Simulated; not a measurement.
Reactions of CH4AlBrOS (`C[O][Al]([SH])[Br]`).

Isolated molecules relaxed with PBE0-D4/def2-TZVP; ΔE leaves out vibrations. CCSD(T)/CBS adds triple-zeta CCSD(T) − MP2 to the extrapolated MP2 energy (def2 sets, frozen cores). This one scheme is used for every species. DFT in def2-TZVPP. B3LYP here is the variant with VWN-RPA as its local correlation; programs differ in this. def2 core potentials past Kr. For Br, Ge, In outer-core shells are correlated without core-valence functions, which leaves a few kJ/mol of doubt a bond. Scalar relativity is left out up to krypton. One conformer a species, not always the lowest.

```
                                                                                   reaction  r2SCAN-D4 (kcal/mol)  B3LYP-D4 (kcal/mol)  CCSD(T)/CBS(def2) (kcal/mol)
                      `C[O][Al]([SH])[Br]` + `C=COCCO` → `O[CH2][Al]([SH])[Br]` + `C=COCOC`                  43.1                 42.5                          43.9
                                        `C[O][Al]([SH])[Br]` + H₂ → `[SH][AlH][Br]` + CH₃OH                  28.3                 27.9                          27.4
                                             `C[O][Al]([SH])[Br]` → `[SH][AlH][Br]` + `C=O`                  58.7                 55.7                          57.2
                                  `C[O][Al]([SH])[Br]` + H₂S → `[SH][Al]([SH])[Br]` + CH₃OH                   5.5                  6.7                           5.4
                              `C[O][Al]([SH])[Br]` + `OB1CO1` → `C[O][AlH][Br]` + `OB1OC1S`                  34.2                 33.4                          34.9
                                   `C[O][Al]([SH])[Br]` + H–F → `[F][Al]([SH])[Br]` + CH₃OH                 -11.0                -10.4                         -10.2
                             `C[O][Al]([SH])[Br]` + `CNC` → `C[N](C)[Al]([SH])[Br]` + CH₃OH                  10.5                 10.6                           9.7
        `C[O][Al]([SH])[Br]` + `[CH3][GeH2][Cl]` → `[SH][Al]([Cl])[Br]` + `C[O][GeH2][CH3]`                   6.1                  7.0                           5.4
`C[O][Al]([SH])[Br]` + `C[O][In]([CH3])[SH]` → `[SH][Al]([SH])[Br]` + `C[O][In]([CH3])[O]C`                  22.3                 22.4                          21.2
                                     `C[O][Al]([SH])[Br]` + H–F → `C[O][Al]([F])[Br]` + H₂S                 -15.4                -16.1                         -14.9
```

Largest T1 diagnostic: 0.015, for `C[O][In]([CH3])[O]C`.

Wall-clock times of runs on species here (2 to 15 atoms): PBE0-D4/def2-TZVPP single point (23 runs), 0.05 to 30 s each on 2 to 4 threads, plus one NVIDIA H100 GPU for 5 of the runs; r2SCAN-D4/def2-TZVPP single point (23 runs), 0.2 to 26 s each on 2 to 4 threads, plus one NVIDIA H100 GPU for 5 of the runs; PBE0-D4/def2-TZVP relaxation (23 runs), 0.15 s to 6.1 min each on 2 to 4 threads, plus one NVIDIA H100 GPU for 5 of the runs; PBE0-D4/def2-TZVP vibrational analysis (19 runs), 0.15 s to 5.5 min each on 2 to 4 threads, plus one NVIDIA H100 GPU for 2 of the runs. They ran on various AMD EPYC, Arm Neoverse and Intel Xeon processors (where recorded). Some hosts and some GPUs were shared, and the program was a development build.
